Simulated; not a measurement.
Kinetic energies: the exact non-interacting value of the Kohn-Sham orbitals and orbital-free approximations, in hartree. Species: Fr [Rn] 7s1; Ne8+ [He]; Cs+ [Xe]; Cd [Kr] 4d10 5s2; Rf3+ [Rn] 5f14 7s1. Calculated with a radial shooting solver on a logarithmic mesh with Libxc functionals: non-relativistic Kohn-Sham, exchange-only LDA, spin-polarised, spherical densities, point nucleus. Every spin shell is full or empty, so the densities are truly spherical. Functionals are evaluated on that one density, not self-consistently.

| functional | Fr | Ne8+ | Cs+ | Cd | Rf3+ |
|---|---|---|---|---|---|
| exact | 22461.2 | 93.0101 | 7545.16 | 5457.82 | 34317.3 |
| Thomas-Fermi | 21455 | 84.969 | 7154.9 | 5165.6 | 32866 |
| von Weizsacker | 7724.7 | 93.010 | 3036.9 | 2296.4 | 11113 |
| TF + vW | 29180 | 177.98 | 10192 | 7462.0 | 43979 |
| TF + vW/9 | 22314 | 95.303 | 7492.4 | 5420.7 | 34100 |
| TF + vW/5 | 23000 | 103.57 | 7762.3 | 5624.9 | 35088 |
| LC94 | 22469 | 94.855 | 7548.2 | 5461.6 | 34331 |
| APBEK | 22474 | 94.721 | 7551.8 | 5464.7 | 34336 |
| revAPBEK | 22504 | 95.549 | 7564.5 | 5474.6 | 34377 |
| Perdew 92 | 22315 | 95.324 | 7493.0 | 5421.2 | 34103 |
| Thakkar | 22284 | 95.051 | 7497.4 | 5427.4 | 34028 |
| Pearson | 22281 | 90.619 | 7476.0 | 5407.1 | 34057 |
| LKT | 25923 | 150.86 | 8937.1 | 6519.8 | 39265 |
| PG1 | 25158 | 144.01 | 8636.3 | 6292.5 | 38164 |
| DePristo-Kress | 22419 | 95.436 | 7535.0 | 5453.0 | 34250 |
| Ernzerhof | 22358 | 98.886 | 7512.1 | 5436.2 | 34163 |

Cost: 5 timed runs behind this took 0.08 to 0.48 s of wall time each (median 0.3 s), on one thread (processor not recorded).
